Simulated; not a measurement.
All-electron atom: Mt in [Rn] 5f14 6d7 7s2 (a chosen configuration; the ground configuration is not known). Method: scalar-relativistic Kohn-Sham, LDA (Slater exchange, VWN5 correlation), spin-polarised, spherical densities, finite nucleus; open shells are filled with parallel spins first (spin-orbit coupling, left out, can overturn this in heavy ions); Fermi nuclear charge, rms radius 6.02 fm (estimated from 0.836 A^(1/3) + 0.57 fm); hard spherical wall at 20 bohr; computed with a radial shooting solver on a logarithmic mesh with Libxc functionals.

Unscreened Slater integrals over Kohn-Sham orbitals (cm^-1). They are taken over the spin-up orbitals. Empty in this configuration: 7p.

integral,value
"F0(6d,6d)",101450
"F2(6d,6d)",52686
"F4(6d,6d)",34787
"F0(6d,7s)",83687
"G2(6d,7s)",30837
"F0(6d,5f)",129450
"F2(6d,5f)",36479
"F4(6d,5f)",17842
"G1(6d,5f)",12960
"G3(6d,5f)",11287
"G5(6d,5f)",8995.4
"F0(6d,7p)",55460
"F2(6d,7p)",17513
"G1(6d,7p)",10054
"G3(6d,7p)",7217.7
"F0(7s,7s)",74606
"F0(7s,5f)",95806
"G3(7s,5f)",3875.8
"F0(7s,7p)",53123
"G1(7s,7p)",23809
"F0(5f,5f)",255290
"F2(5f,5f)",129510
"F4(5f,5f)",86051
"F6(5f,5f)",63822
"F0(5f,7p)",58676
"F2(5f,7p)",5902.8
"G2(5f,7p)",1231.7
"G4(5f,7p)",1104.8
"F0(7p,7p)",44025
"F2(7p,7p)",22912

Derived for the open shells (J is the average intra-shell exchange parameter used in DFT+U). 6d: Racah B = F2/49 - 5 F4/441 = 680.8 cm^-1, C = 35 F4/441 = 2761 cm^-1, C/B = 4.06, F4/F2 = 0.660, J = (F2 + F4)/14 = 6248 cm^-1.

The calculation behind this took 0.49 s of wall time on one thread (processor not recorded).
